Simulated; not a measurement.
Values are calculated unless marked as measured or tabulated.
Valence configurations of the lawrencium ion Lr2+ (all share [Rn]). Level of theory: scalar-relativistic Kohn-Sham, r2SCAN, spin-polarised, spherical densities, finite nucleus; open shells are filled with parallel spins first (spin-orbit coupling, left out, can overturn this in heavy ions); meta-GGA in the generalised Kohn-Sham scheme; Fermi nuclear charge, rms radius 5.95 fm (estimated from 0.836 A^(1/3) + 0.57 fm) (a radial shooting solver on a logarithmic mesh with Libxc functionals). Energies are relative to 5f14 7s1; eigenvalues in eV for spin up.

| valence | E (eV) | moment (Bohr magnetons) | e(5f) | e(6d) | e(7p) | e(7s) |
|---|---|---|---|---|---|---|
| 5f14 7s1 | 0.000 | 1 | -28.563 | - | - | -18.721 |
| 5f14 6d0.5 7s0.5 | 1.503 | 1 | -27.744 | -15.124 | - | -17.991 |
| 5f14 6d1 | 2.887 | 1 | -26.914 | -14.566 | - | - |
| 5f14 7p1 | 6.665 | 1 | -30.386 | - | -12.835 | - |
| 5f13.5 6d0.5 7s1 | 6.825 | 2 | -31.499 | -16.669 | - | -19.436 |
| 5f13.5 7s1 7p0.5 | 9.168 | 2 | -33.285 | - | -13.061 | -20.369 |
| 5f13 7s1 7p1 | 19.822 | 3 | -38.039 | - | -14.207 | -21.888 |
| 5f12 6d2 7s1 | 31.407 | 5 | -40.252 | -19.656 | - | -21.200 |
| 5f12 6d2.5 7s0.5 | 32.143 | 5 | -39.257 | -19.036 | - | -20.455 |
| 5f12 7p3 | 54.456 | 5 | -49.296 | - | -16.899 | - |

NIST lists [Rn] 5f14 7s1 as the ground configuration; this level of theory agrees among the configurations tried. The energies are those of spherical high-spin densities, not of single terms.

Cost: 10 timed runs behind this took 0.35 to 0.4 s of wall time each (median 0.38 s), on one thread (processor not recorded).
